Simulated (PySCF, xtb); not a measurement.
Al(F)(I)(NMe2) (C2H6AlFIN), SMILES C[N](C)[Al]([F])[I]. One conformer was computed; it need not be the lowest.

Harmonic wavenumbers (cm⁻¹) from GFN2-xTB (xtb) at its own minimum, in rising order: 56, 90, 142, 161, 208, 236, 240, 287, 312, 416, 652, 811, 992, 1046, 1090, 1121, 1171, 1262, 1410, 1420, 1466, 1474, 1494, 1502, 2908, 2909, 2931, 2937, 2983, 2996.

Task: What does PBE-D3(BJ)/def2-SVP (PySCF 2.14.0) give at its own minimum? (An estimate is asked for; the answer gives what the named calculation found.)

Result: 64, 90, 155, 158, 212, 215, 241, 295, 312, 390, 649, 854, 1000, 1053, 1072, 1123, 1197, 1269, 1379, 1400, 1404, 1408, 1427, 1451, 2900, 2905, 2953, 2963, 3047, 3053. Paired by order, the mean absolute difference is 22 cm⁻¹ and the zero-point energies are 52.5 and 52.4 kcal/mol.
